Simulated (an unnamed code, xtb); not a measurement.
Molecule: GaF$_{3}$, net charge 0, triplet state. SMILES of the parent species: [F][Ga]([F])[F]
Structure (B3LYP-D3(BJ)/def2-TZVP (unnamed code) minimum search):
```xyz
4

Ga     0.2672    -0.2467    -0.3134
F     -1.5977    -0.1966     0.2318
F     -0.6255     1.4789    -0.2581
F      1.3028    -0.4327     1.1056
```
Charge 0, spin multiplicity 3.

Harmonic wavenumbers from GFN2-xTB (xtb, at its own minimum), cm⁻¹: 36, 40, 112, 181, 255, 290.

Task: Give the harmonic wavenumbers at B3LYP-D3(BJ)/def2-TZVP (unnamed code, finite differences of forces, unscaled).

Result: 110, 161, 281, 328, 505, 648 cm⁻¹. Zero-point energy 2.9 kcal/mol.

Task: From these and the geometry, give the ideal-gas thermochemistry at 298.15 K and 1 atm (rigid rotor, harmonic oscillator).

Result: Point group Cs, rotational symmetry number 1. Rotational constants 7.903, 3.672, 3.379 GHz. S(trans) 40.42, S(rot) 25.60, S(vib) 9.63, S(elec, spin only) 2.18, S 77.8 cal/(mol K). H(298) - H(0) 3.96 kcal/mol; G - E(el) -16.3 kcal/mol.
